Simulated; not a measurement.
# C2H8GaN: which of these isomers lies lowest?

2 of its isomers, all singlets with charge 0: A = `C[N](C)[GaH2]`; B = `C[NH][GaH][CH3]`.

Shapes, held fixed at every level: PBE0-D4/def2-TZVP. Flexible molecules stand in one conformer, not always the lowest. Programs: an electronic-structure code.

Electronic energies in kJ/mol, without zero-point or thermal terms.

| level | kind | B − A |
| --- | --- | --- |
| HF/def2-TZVPP | Hartree–Fock | -56.6 |
| SPW92/def2-TZVPP | LDA | -47.4 |
| PBE0-D4/def2-TZVPP | global hybrid | -56.7 |
| wB97M-V/def2-TZVPP | range-separated hybrid | -58.4 |
| wB97X-V/def2-TZVPP | range-separated hybrid | -55.5 |
| CCSD/def2-SVP | coupled cluster or CI | -42.6 |
| CCSD/def2-TZVPP | coupled cluster or CI | -58.7 |
| CCSD(T)/def2-TZVPP | coupled cluster or CI | -57.8 |

The highest level, CCSD(T)/def2-TZVPP, puts B lowest of these. All levels agree on that. The B − A difference spans -58.7 to -42.6 kJ/mol over the levels. Relativity is left out for Ga. Outer-core shells of Ga are correlated, in sets that cover them unevenly.

Timing: 14 timed runs behind this (inputs of 12 atoms) needed 1.1 s to 3.2 min of wall time each (median 8 s), on 4 threads of AMD EPYC 7B13 or Arm Neoverse V1. The hosts were shared, so the times are rough. The program was a development build.
